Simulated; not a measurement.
The numbers below are computed, except where a source is named.
Valence configurations of Lr (all share [Rn]). Code: a radial shooting solver on a logarithmic mesh with Libxc functionals. Model: Dirac Kohn-Sham, PBE, spin-unpolarised, spherical densities, point nucleus; open shells fill j = l - 1/2 first. Order these by energy: 5f14 6d1 7s2; 5f13.5 6d1 7s2 7p0.5; 5f14 7s1 7p2; 5f14 7s2 7p1; 5f13 6d1 7s2 7p1; 5f13.5 6d0.5 7s2 7p1; 5f13 7s2 7p2; 5f12.5 6d2 7s2 7p0.5; 5f14 6d0.5 7s2 7p0.5; 5f12 6d2 7s2 7p1.

Answer. From the lowest, in eV above it: 5f14 6d0.5 7s2 7p0.5 0.000; 5f14 6d1 7s2 0.001; 5f14 7s2 7p1 0.163; 5f14 7s1 7p2 3.963; 5f13.5 6d1 7s2 7p0.5 4.848; 5f13.5 6d0.5 7s2 7p1 5.239; 5f13 6d1 7s2 7p1 11.232; 5f13 7s2 7p2 13.136; 5f12.5 6d2 7s2 7p0.5 17.300; 5f12 6d2 7s2 7p1 25.986. NIST lists [Rn] 5f14 7s2 7p1 as the ground configuration; this level of theory puts 5f14 6d0.5 7s2 7p0.5 lower, by 0.163 eV. The energies are those of spherical spin-averaged densities, not of single terms.

Run times: 10 timed runs behind this took 0.31 to 0.35 s of wall time each (median 0.34 s), on one thread (processor not recorded).
